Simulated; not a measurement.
Initial-state core-level shifts of the fermium ion Fm+ when its valence configuration changes from [Rn] 5f12 7s1. Method: Dirac Kohn-Sham, BLYP, spin-unpolarised, spherical densities, point nucleus; open shells fill j = l - 1/2 first; computed with a radial shooting solver on a logarithmic mesh with Libxc functionals. Shifts are changes of the shell-averaged eigenvalues in eV (positive: less bound).

| valence | 2p | 4s | 4p | 6s |
|---|---|---|---|---|
| 5f11 7s2 | -6.635 | -6.941 | -6.934 | -5.277 |
| 5f12 7p1 | -1.161 | -1.156 | -1.156 | -1.193 |
| 5f11 6d1 7s1 | -5.182 | -5.518 | -5.510 | -3.758 |
| 5f11 7s1 7p1 | -7.768 | -8.072 | -8.066 | -6.419 |
| 5f12 6d1 | +0.972 | +0.953 | +0.955 | +1.089 |
| 5f12 7s0.5 7p0.5 | -0.588 | -0.585 | -0.585 | -0.604 |
| 5f9 6d2 7s2 | -18.157 | -19.275 | -19.235 | -12.744 |
| 5f13 | +5.442 | +5.693 | +5.692 | +4.611 |
| 5f11 7s1.5 7p0.5 | -7.209 | -7.513 | -7.506 | -5.855 |

Cost: 10 timed runs behind this took 0.29 to 0.33 s of wall time each (median 0.31 s), on one thread (processor not recorded).
